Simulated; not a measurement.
Reactions of ClH₅SiSn, SMILES `Cl[SiH2][SnH3]`.

Computed with an electronic-structure code on PBE0-D4/def2-TZVP structures; ΔE is electronic, products minus reactants. CCSD(T)/CBS adds triple-zeta CCSD(T) − MP2 to the extrapolated MP2 energy (def2 sets, frozen cores). This one scheme is used for every species. Functionals use def2-TZVPP. def2 core potentials past Kr. For Br, Sn outer-core shells are correlated without core-valence functions, which leaves a few kJ/mol of doubt a bond. Scalar relativity is left out up to krypton. Each species was taken in one conformer, which may not be the lowest.

```csv
reaction,B2PLYP (eV),MP2/CBS(def2) (eV),PBE-D4 (eV),CCSD/CBS(def2) (eV),CCSD(T)/CBS(def2) (eV)
`Cl[SiH2][SnH3]` + `C[SiH](S)Cl` → `C[SiH](Cl)S[SiH2]Cl` + `[SnH4]`,-0.44,-0.52,-0.43,-0.43,-0.45
`Cl[SiH2][SnH3]` + `CSS` → `CS[S][SnH3]` + `[SiH3]Cl`,-0.40,-0.49,-0.32,-0.41,-0.42
`Cl[SiH2][SnH3]` + CH₃NH₂ → `C[NH][SnH3]` + `[SiH3]Cl`,0.35,0.33,0.50,0.37,0.36
`Cl[SiH2][SnH3]` + `N[SiH3]` → `[SiH3]N[SiH2]Cl` + `[SnH4]`,-0.54,-0.51,-0.39,-0.50,-0.50
`Cl[SiH2][SnH3]` + `BN` → `NB[SiH2]Cl` + `[SnH4]`,0.40,0.50,0.38,0.44,0.43
`Cl[SiH2][SnH3]` + `C[SiH2]O` → `O[SiH2][CH2][SnH3]` + `[SiH3]Cl`,0.36,0.27,0.46,0.32,0.31
`Cl[SiH2][SnH3]` + `FCCCl` → `FC[SiH2][SnH3]` + `ClCCl`,1.65,1.71,1.52,1.69,1.66
`Cl[SiH2][SnH3]` + `[OH][SnH3]` → `Cl[SiH2][O][SnH3]` + `[SnH4]`,-1.15,-1.12,-0.90,-1.13,-1.11
`Cl[SiH2][SnH3]` + `CC[SiH2]Br` → `C[SiH2][SnH3]` + `ClC[SiH2]Br`,1.25,1.28,1.18,1.27,1.24
`Cl[SiH2][SnH3]` + `CNBF` → `FBN[CH2][SnH3]` + `[SiH3]Cl`,0.55,0.51,0.63,0.55,0.53
```

Largest T1 diagnostic: 0.014, for `[OH][SnH3]`.

Wall times of runs on species here (5 to 12 atoms): PBE-D4/def2-TZVPP single point (25 runs), 0.65 to 5.5 s each on 2 to 4 threads, plus one NVIDIA H100 GPU for one of the runs; PBE0-D4/def2-TZVP vibrational analysis (19 runs), 9 s to 3.5 min each on 2 to 4 threads. They ran on various AMD EPYC, Arm Neoverse and Intel Xeon processors (where recorded). Some hosts and some GPUs were shared, and the program was a development build.
